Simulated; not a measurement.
The numbers below are computed, except where a source is named.
Coulomb parameter of the 5f shell of the berkelium ion Bk3+ in the model configuration [Rn] 5f7 7p1, as a second difference U = [E(n + 0.5) + E(n - 0.5) - 2 E(n)] / (0.5)^2 with all orbitals relaxed. "Bare": the charge of the atom changes with n. "Screened": the 7p shell takes up the change at fixed total charge, which measures U(5f,5f) + U(7p,7p) - 2 U(5f,7p). Level of theory: scalar-relativistic Kohn-Sham, PBE, spin-unpolarised, spherical densities, point nucleus (a radial shooting solver on a logarithmic mesh with Libxc functionals). Estimate both.

Answer. U(bare) = 15.588 eV, U(screened by 7p) = 5.901 eV, against the Slater integral F0(5f,5f) = 22.145 eV with frozen orbitals.

Timing: 5 timed runs behind this took 0.19 to 0.21 s of wall time each (median 0.2 s), on one thread of Arm Neoverse V2. The hosts were shared with other jobs.
